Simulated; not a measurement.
Basis sets compared for MoO2(NMe2)2 (C₄H₁₂MoN₂O₂). Charge 0, multiplicity 1. Geometry PBE-D4/def2-SVP. The program on 2 threads of AMD EPYC 7R13 on a shared host and a share (18 GiB) of an NVIDIA H100 80GB HBM3; times are rough, and most runs start from earlier orbitals.

Cartesian coordinates in Å:
```
Mo -0.271 0.458 -1.222
O -1.625 1.469 -1.519
O 0.720 0.061 -2.564
N -0.940 -1.217 -0.473
C -0.215 -2.472 -0.575
C -2.158 -1.294 0.316
H 0.159 -2.813 0.420
H 0.652 -2.369 -1.256
H -0.875 -3.276 -0.976
H -2.707 -0.333 0.284
H -2.833 -2.089 -0.079
H -1.942 -1.539 1.383
N 0.855 1.359 0.094
C 2.278 1.092 0.225
C 0.328 2.281 1.086
H 2.861 2.042 0.205
H 2.635 0.454 -0.607
H 2.513 0.576 1.186
H -0.735 2.510 0.882
H 0.404 1.862 2.118
H 0.897 3.240 1.073
```

In the def2 sets Mo takes a core potential; there is no spin–orbit coupling.

Binding counts from free atoms (Mo septet, O triplet, N quartet, C triplet, H doublet) in the same basis, without a counterpoise term.

```
            level  functions  energy (Eh)  HOMO (eV)  LUMO (eV)  binding per atom (eV)  wall time
  PBE-D4/def2-SVP        203    -487.1834      -5.26      -2.35                   4.32      8.5 s
 PBE-D4/def2-TZVP        360    -487.6783      -5.35      -2.46                   4.26       14 s
 PBE0-D4/def2-SVP        203    -487.1283      -6.50      -1.60                   4.14      8.5 s
PBE0-D4/def2-TZVP        360    -487.6187      -6.54      -1.66                   4.09       13 s
ωB97M-V/def2-TZVP        360    -487.8145      -8.67       0.43                   4.08       21 s
```

Q: Estimate the rows for PBE-D4/def2-TZVPD, PBE0-D4/def2-TZVPD, ωB97M-V/def2-TZVPD.

A: 
```csv
level,functions,energy (Eh),HOMO (eV),LUMO (eV),binding per atom (eV),wall time
PBE-D4/def2-TZVPD,450,-487.6815,-5.37,-2.50,4.27,16 s
PBE0-D4/def2-TZVPD,450,-487.6219,-6.55,-1.68,4.09,12 s
ωB97M-V/def2-TZVPD,450,-487.8182,-8.69,0.33,4.08,15 s
```
